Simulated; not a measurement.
Consider the substitution at a C–O bond: dimethyl carbonate + `[SiH3][GeH2][SH]` → `C[S][GeH2][SiH3]` + `COC(=O)O`.

Gas-phase electronic energies from the program, PBE0-D4/def2-TZVP geometries. CCSD(T)/CBS adds triple-zeta CCSD(T) − MP2 to the extrapolated MP2 energy (def2 sets, frozen cores). Functionals use def2-TZVPP. B3LYP here is the variant with VWN-RPA as its local correlation; programs differ in this. For Ge outer-core shells are correlated without core-valence functions, which leaves a few kJ/mol of doubt a bond. Scalar relativity is left out up to krypton. Each species was taken in one conformer, which may not be the lowest.

Q: Is it downhill or uphill in electronic energy at CCSD(T)/CBS, and by how much? (An estimate is asked.)

A: Computed: Downhill: ΔE = -7.9 kcal/mol.

Q: What do these levels give: B2PLYP, PBE0, B3LYP, MP2/def2-QZVPP, SCS-MP2/def2-QZVPP, HF/CBS(def2)? (Best estimate.)

A: The calculation gave: B2PLYP -6.7, PBE0 -7.8, B3LYP -6.1, MP2/def2-QZVPP -9.0, SCS-MP2/def2-QZVPP -7.7, HF/CBS(def2) -4.1 kcal/mol.

Largest T1 diagnostic among the species: 0.014.

In def2-TZVPP, CCSD(T) changes the Hartree–Fock value by −2.6 kcal/mol (the triples alone add −0.4 kcal/mol) and MP2 changes it by −4.1 kcal/mol. The D4 term adds −1.0 kcal/mol with B3LYP and −0.5 kcal/mol with PBE0; it sums over pairs of atoms, weighted by their polarisabilities, and B3LYP, whose exchange is more repulsive, gets the larger term.

Wall times of runs on species here (9 to 12 atoms): PBE0-D4/def2-TZVPP single point (4 runs), 1.2 to 4.4 s each; MP2/def2-QZVPP single point (4 runs), 8 to 37 s each; PBE0-D4/def2-TZVP vibrational analysis (3 runs), 49 s to 2.8 min each; CCSD(T)/def2-TZVPP single point (4 runs), 45 s to 3 min each. They ran on 2 to 4 threads of various AMD EPYC and Intel Xeon processors. The hosts were shared, so the times are rough. The program was a development build.
